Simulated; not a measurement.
Bh XVI, configuration [Rn] 5f6.

All-electron calculation, Dirac Kohn-Sham, BLYP, spin-unpolarised, spherical densities, point nucleus; open shells are shared between the two j in proportion to 2j + 1. Program: a radial shooting solver on a logarithmic mesh with Libxc functionals.

Energy parts (eV):
| part | energy |
|---|---|
| total | -1137765.56 |
| kinetic | 1573641.57 |
| electron-nucleus | -3075782.80 |
| Hartree | 381526.90 |
| exchange-correlation | -17151.22 |

Orbitals (lengths in bohr, moments of r in powers of bohr):
orbital	occ.	eigenvalue (eV)	<1/r>	small-component weight
1s1/2	2	-170499.6	169.7	1.85e-01
2s1/2	2	-34146.97	44.62	4.51e-02
2p1/2	2	-33045.78	44.30	4.52e-02
2p3/2	4	-24624.98	27.21	3.52e-02
3s1/2	2	-9261.716	15.75	1.58e-02
3p1/2	2	-8771.282	15.57	1.57e-02
3p3/2	4	-6755.224	11.02	1.27e-02
3d3/2	4	-6046.508	10.92	1.26e-02
3d5/2	6	-5684.378	10.19	1.20e-02
4s1/2	2	-2802.125	6.712	6.06e-03
4p1/2	2	-2574.023	6.573	5.94e-03
4p3/2	4	-2008.882	5.021	4.80e-03
4d3/2	4	-1669.434	4.854	4.58e-03
4d5/2	6	-1574.217	4.593	4.33e-03
4f5/2	6	-1128.340	4.374	3.99e-03
4f7/2	8	-1100.793	4.277	3.88e-03
5s1/2	2	-922.1008	3.104	2.26e-03
5p1/2	2	-823.9199	2.986	2.15e-03
5p3/2	4	-663.2934	2.400	1.72e-03
5d3/2	4	-522.7568	2.213	1.51e-03
5d5/2	6	-498.4061	2.113	1.42e-03
5f5/2	2.57143	-331.1525	1.805	1.08e-03
5f7/2	3.42857	-325.6961	1.771	1.06e-03
6s1/2	2	-368.0882	1.499	7.92e-04
6p1/2	2	-329.9763	1.413	7.25e-04
6p3/2	4	-285.1378	1.189	5.89e-04

The highest occupied level is 6p3/2 at -285.14 eV. Summed over all electrons, <r^2> = 23.51 bohr^2, which gives a Langevin (diamagnetic) susceptibility term of -18.6 x 10^-6 cm^3/mol. For comparison, the ionisation energy in NIST's Atomic Spectra Database is 337 eV (theoretical). In exact Kohn-Sham theory the highest level is minus the ionisation energy, but local and semilocal functionals leave it too shallow, through self-interaction and a potential that decays too fast; potentials with the right tail come closer. The density falls to 0.001 e/bohr^3 at r = 2.27 bohr.

Beside tabulated values, note that spin-unpolarised runs miss the spin-polarisation part of the exchange energy of open shells.

Timing: the run behind this took 0.28 s on one thread (processor not recorded).
